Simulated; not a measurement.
Reactions of C2H7NSn (`NC=[CH][SnH3]`).

Calculated with an electronic-structure code (gas phase, PBE0-D4/def2-TZVP geometries, no zero-point term in ΔE). CCSD(T)/CBS adds triple-zeta CCSD(T) − MP2 to the extrapolated MP2 energy (def2 sets, frozen cores). This one scheme is used for every species, atoms too. Double bonds are as drawn, so ΔE can hold a change between cis and trans. DFT in def2-TZVPP. Open shells (•) are unrestricted, without spin–orbit coupling. Spin–orbit coupling would lower the free atoms: a little for C; strongly for Sn. Elements past krypton have def2 core potentials. Bonds to Sn are less sure, by a few kJ/mol each and by 10 to 20 or more in all where they break to atoms, as the def2 sets lack core-valence functions. One conformer a species, not always the lowest.

```
                                                      reaction  ωB97M-V (kJ/mol)  B2PLYP (kJ/mol)  CCSD/CBS(def2) (kJ/mol)  CCSD(T)/CBS(def2) (kJ/mol)
                `N/C=[CH]/[SnH3]` + H₂S → `N/C=C\S` + `[SnH4]`                17               20                       28                          28
                       `N/C=[CH]/[SnH3]` → `C[N]1[CH2][SnH2]1`                62               55                       63                          62
                 `N/C=[CH]/[SnH3]` + H₂ → `C=[CH][SnH3]` + NH₃               -51              -53                      -61                         -56
`N/C=[CH]/[SnH3]` + `[AlH3]` → `[AlH2]/[CH]=[CH]/[SnH3]` + NH₃               -39              -39                      -45                         -47
                    `N/C=[CH]/[SnH3]` → 2 C• + 7 H• + N• + Sn•              3700             3648                     3640                        3699
             `N/C=[CH]/[SnH3]` + CH₃OH → `CO/C=C/N` + `[SnH4]`                53               57                       66                          66
```

Largest T1 diagnostic: 0.015, for `C[N]1[CH2][SnH2]1`.

Wall times of runs on species here (2 to 12 atoms): PBE0-D4/def2-TZVPP single point (12 runs), 0.05 to 3.4 s each; B97M-V/def2-TZVPP single point (10 runs), 0.15 to 11 s each; wB97M-V/def2-TZVPP single point (12 runs), 0.15 to 14 s each; PBE0-D4/def2-TZVP relaxation (12 runs), 0.15 to 37 s each; CCSD(T)/def2-TZVPP single point (12 runs), 0.1 s to 3.4 min each; PBE0-D4/def2-TZVP vibrational analysis (10 runs), 0.15 s to 2.2 min each. They ran on 2 to 4 threads of various AMD EPYC and Arm Neoverse processors (where recorded). Some hosts were shared with other jobs. The program was a development build.
